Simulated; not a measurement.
Input:

Input:
```yaml
crystal:
  periodic: [false, false, false]
  atoms:
    - {symbol: Zn, position_ang: [-0.00000000, -0.00000000, -1.19207630]}
    - {symbol: Br, position_ang: [0.00000000, 0.00000000, 1.02177969]}
basis:
  gaussian:
    orbitals: def2-TZVPD
hamiltonian:
  xc: {name: HSE06}
total_charge: 1
output: {forces: true}
```

Q: Which total energy does the run end on?

A: -4352.71479 Eh (HSE06/def2-TZVPD). The basis has 108 functions.
